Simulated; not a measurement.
Relaxation of a periodic cell of 21 atoms, SiH2C18 (surface graphene monolayer, adsorbate SiH2), to a largest force component of 0.03 eV/Å in at most 60 steps.

All numbers below come from an electronic-structure code, DFT PBE, scalar-relativistic, plane waves, PAW. Settings: PAW set soft_1, cutoff 420 eV, k mesh 2x2x1, fermi-dirac smearing 0.02 eV, no spin polarisation.

```xyz
21
Lattice="7.3980 0.0000 0.0000 -3.6990 6.4069 0.0000 0.0000 0.0000 13.0000" Properties=species:S:1:pos:R:3:forces:R:3
C 0.000 0.000 1.000 1.28 -1.32 -0.63
C 1.233 0.712 1.000 0.48 -0.43 -0.56
C -1.233 2.136 1.000 -1.52 0.70 -1.57
C 0.000 2.847 1.000 0.89 0.96 0.35
C -2.466 4.271 1.000 -0.07 -0.17 0.05
C -1.233 4.983 1.000 0.15 0.11 -0.04
C 2.466 0.000 1.000 -0.15 -0.05 0.05
C 3.699 0.712 1.000 0.23 -0.05 -0.01
C 1.233 2.136 1.000 1.14 -0.38 -0.70
C 2.466 2.847 1.000 0.04 0.26 0.13
C 0.000 4.271 1.000 0.03 0.89 0.00
C 1.233 4.983 1.000 -0.01 0.01 -0.04
C 4.932 0.000 1.000 -0.92 -0.34 -0.05
C 6.165 0.712 1.000 -0.31 -0.68 0.67
C 3.699 2.136 1.000 -0.10 -0.05 0.04
C 4.932 2.847 1.000 -0.66 0.54 -0.08
C 2.466 4.271 1.000 -0.11 -0.38 0.11
C 3.699 4.983 1.000 0.15 0.30 -0.05
Si -0.441 1.733 2.700 -0.60 -0.10 3.00
H -1.639 1.891 3.606 0.12 0.08 -0.25
H 0.756 1.576 3.606 -0.05 0.09 -0.41
```

Task: Where does it end, and by what steps?

Result: The forces met the threshold. Limits of this set-up: coarse k mesh, slab without dipole correction. After 13 steps the energy has fallen by 1.913 eV; Si19 moved furthest, 1.42 Å. Parted: C3–Si19, C4–Si19.

```csv
step,energy less start (eV),largest force component (eV/Å),accepted
0,0.0000,2.996,yes
1,-0.4481,1.941,yes
2,-0.7856,0.593,yes
3,-0.9902,0.873,yes
4,-1.2423,1.129,yes
5,-1.4343,0.972,yes
6,-1.5653,0.829,yes
7,-1.6493,0.889,yes
8,-1.7663,0.582,yes
9,-1.8607,0.549,yes
10,-1.9014,0.201,yes
11,-1.9097,0.083,yes
12,-1.9121,0.055,yes
13,-1.9130,0.015,yes
```

```xyz
21
Lattice="7.3980 0.0000 0.0000 -3.6990 6.4069 0.0000 0.0000 0.0000 13.0000" Properties=species:S:1:pos:R:3
C 0.128 0.044 0.992
C 1.340 0.752 0.940
C -1.122 2.182 1.034
C 0.120 2.891 0.956
C -2.359 4.320 0.937
C -1.122 5.032 0.938
C 2.577 0.036 0.923
C 3.813 0.751 0.941
C 1.339 2.188 0.928
C 2.577 2.898 0.915
C 0.114 4.320 0.936
C 1.336 5.022 0.948
C 5.025 0.044 0.994
C 6.276 0.759 1.108
C 3.814 2.188 0.930
C 5.033 2.891 0.957
C 2.577 4.313 0.938
C 3.817 5.022 0.948
Si -1.121 0.778 3.497
H -2.221 1.834 3.576
H 0.028 1.781 3.574
```

Time of the run: 58 s on 1 thread of Intel(R) Xeon(R) 6975P-C (Granite Rapids), with other jobs on the host, peak memory 0.74 GiB.
